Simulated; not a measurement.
Species: Po+. Configuration: [Hg] 6p3 (the NIST ground configuration).

All-electron calculation, Dirac Kohn-Sham, LDA (Slater exchange, Perdew-Wang correlation), spin-unpolarised, spherical densities, finite nucleus; open shells fill j = l - 1/2 first; Fermi nuclear charge, rms radius 5.5628 fm. Program: a radial shooting solver on a logarithmic mesh with Libxc functionals.

Energy parts (Ry):
| part | energy |
|---|---|
| total | -44456.7275 |
| kinetic | 52149.2041 |
| electron-nucleus | -112819.5794 |
| Hartree | 17003.4737 |
| exchange-correlation | -789.8259 |

Orbitals (lengths in bohr, moments of r in powers of bohr; r(max) is where P^2 peaks):
1s1/2: occ. 2; eigenvalue (Ry) -6833.241; r(max) 0.009488
2s1/2: occ. 2; eigenvalue (Ry) -1232.838; r(max) 0.05552
2p1/2: occ. 2; eigenvalue (Ry) -1186.066; r(max) 0.04042
2p3/2: occ. 4; eigenvalue (Ry) -1005.736; r(max) 0.04837
3s1/2: occ. 2; eigenvalue (Ry) -299.5762; r(max) 0.1563
3p1/2: occ. 2; eigenvalue (Ry) -278.2106; r(max) 0.1453
3p3/2: occ. 4; eigenvalue (Ry) -237.7049; r(max) 0.1613
3d3/2: occ. 4; eigenvalue (Ry) -202.4274; r(max) 0.1249
3d5/2: occ. 6; eigenvalue (Ry) -193.8654; r(max) 0.1293
4s1/2: occ. 2; eigenvalue (Ry) -70.03514; r(max) 0.3503
4p1/2: occ. 2; eigenvalue (Ry) -60.67591; r(max) 0.3472
4p3/2: occ. 4; eigenvalue (Ry) -50.60779; r(max) 0.3795
4d3/2: occ. 4; eigenvalue (Ry) -35.31365; r(max) 0.3697
4d5/2: occ. 6; eigenvalue (Ry) -33.43433; r(max) 0.3794
4f5/2: occ. 6; eigenvalue (Ry) -13.51907; r(max) 0.3320
4f7/2: occ. 8; eigenvalue (Ry) -13.07936; r(max) 0.3364
5s1/2: occ. 2; eigenvalue (Ry) -13.16455; r(max) 0.7535
5p1/2: occ. 2; eigenvalue (Ry) -9.85227; r(max) 0.7858
5p3/2: occ. 4; eigenvalue (Ry) -7.83911; r(max) 0.8617
5d3/2: occ. 4; eigenvalue (Ry) -3.16380; r(max) 0.9820
5d5/2: occ. 6; eigenvalue (Ry) -2.90906; r(max) 1.012
6s1/2: occ. 2; eigenvalue (Ry) -1.81035; r(max) 1.780
6p1/2: occ. 2; eigenvalue (Ry) -1.09242; r(max) 2.057
6p3/2: occ. 1; eigenvalue (Ry) -0.88678; r(max) 2.322

The highest occupied level is 6p3/2 at -12.065 eV. The electron density at the nucleus is 3.203e+06 e/bohr^3. The density falls to 0.001 e/bohr^3 at r = 4.28 bohr. For comparison, the ionisation energy in NIST's Atomic Spectra Database is 19 eV (semi-empirical). In exact Kohn-Sham theory the highest level is minus the ionisation energy, but local and semilocal functionals leave it too shallow, through self-interaction and a potential that decays too fast; potentials with the right tail come closer.

Beside tabulated values, note that spin-unpolarised runs miss the spin-polarisation part of the exchange energy of open shells.

The calculation behind this took 0.13 s of wall time on one thread (processor not recorded).
